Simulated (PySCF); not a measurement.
Species: SiH3(NHtBu), C4H13NSi.
Structure used (PBE0-D3(BJ)/def2-SVP), in Å, numbered top down from 1:
```
atom  x, y, z in Å
Si1    0.1278    2.0835    1.2156
H2     0.1484    2.1532    2.7141
H3     1.5385    2.0748    0.7291
H4    -0.5243    3.3506    0.7466
N5    -0.6646    0.6655    0.6213
C6    -0.1181   -0.4134   -0.2083
C7     1.0475   -1.1062    0.5061
C8    -1.2381   -1.4255   -0.4431
C9     0.3544    0.1393   -1.5573
H10   -1.6266    0.5132    0.8982
H11    1.4456   -1.9407   -0.0923
H12    1.8738   -0.4009    0.6852
H13    0.7189   -1.4994    1.4800
H14   -1.5948   -1.8400    0.5135
H15   -0.8882   -2.2622   -1.0654
H16   -2.0892   -0.9510   -0.9572
H17    1.1594    0.8775   -1.4192
H18   -0.4775    0.6373   -2.0777
H19    0.7444   -0.6621   -2.2044
```

The closed-shell ground state was solved at several levels (PySCF, density fitting, gas phase, non-relativistic).

| level | basis functions | HOMO (eV) | LUMO (eV) | gap (eV) | dipole (D) |
| --- | --- | --- | --- | --- | --- |
| wB97X-D/def2-SVPD | 228 | -8.50 | 2.00 | 10.50 | 1.34 |
| B3LYP/pcSseg-1 | 174 | -6.34 | 0.58 | 6.92 | 1.30 |

(1) Estimate the row for PBE0/pcSseg-1, a basis of 174 functions; the other rows only guide the guess.

(2) Over all these levels, which gives the widest orbital gap and which the narrowest?

(3) How far do the dipole and the HOMO energy spread over the levels?

## Answers

(1) HOMO -6.57 eV, LUMO 0.82 eV, gap 7.39 eV, dipole 1.32 D.

(2) wB97X-D/def2-SVPD (range-separated hybrid) has the widest, 10.50 eV, and B3LYP/pcSseg-1 (global hybrid, 20 % exact exchange) the narrowest, 6.92 eV. Functional and basis both differ between the two, so the spread mixes both effects.

(3) The dipole runs from 1.30 to 1.34 D (mean 1.32 D) and the HOMO from -8.50 to -6.34 eV.

Wall time of the runs with 19 atoms in the input: B3LYP/pcSseg-1 NMR shielding, 19 s; PBE0/pcSseg-1 NMR shielding, 29 s; TDDFT wB97X-D/def2-SVPD, 53 s. They ran on one thread of Arm Neoverse V1. Each time covers all that its run computed. The hosts were shared with other jobs, which can slow a run.
